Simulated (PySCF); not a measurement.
# Finite-field polarisability of Bi²⁺ (bismuth, charge +2)

[Xe] 4f14 5d10 6s2 6p1, 2P determinant. Calculation: PySCF 2.14, in x2c-TZVPPall with one added diffuse shell each of s, p, d, f type (12s8p7d4f, 99 functions); scalar relativity by spin-free X2C-1e. Frozen: [Xe] 4f14 5d10. Energy changes in a uniform field (μhartree):

```json
{"axis": "x", "F (au)": "0.0035", "HF": "-98.956", "MP2": "-98.224", "CCSD": "-98.005", "CCSD(T)": "-98.011"}
{"axis": "x", "F (au)": "0.007", "HF": "-395.879", "MP2": "-392.951", "CCSD": "-392.075", "CCSD(T)": "-392.100"}
{"axis": "y", "F (au)": "0.0033", "HF": "-99.951", "MP2": "-99.682", "CCSD": "-99.840", "CCSD(T)": "-99.858"}
{"axis": "y", "F (au)": "0.0066", "HF": "-399.996", "MP2": "-398.922", "CCSD": "-399.555", "CCSD(T)": "-399.624"}
{"axis": "z", "F (au)": "0.0035", "HF": "-98.956", "MP2": "-98.224", "CCSD": "-98.005", "CCSD(T)": "-98.011"}
{"axis": "z", "F (au)": "0.007", "HF": "-395.879", "MP2": "-392.951", "CCSD": "-392.075", "CCSD(T)": "-392.100"}
```

(1) Derive α along x at CCSD(T) from the two fields.

(2) And the mean polarisability at each level?

Spin-orbit coupling, absent here, splits the open shell strongly.

Answers

(1) With ΔE = −αF²/2 − γF⁴/24, α = −(16 ΔE(F) − ΔE(2F))/(6F²) = 16.00 bohr³.

(2) HF 16.89, MP2 16.79, CCSD 16.78, CCSD(T) 16.78 bohr³.
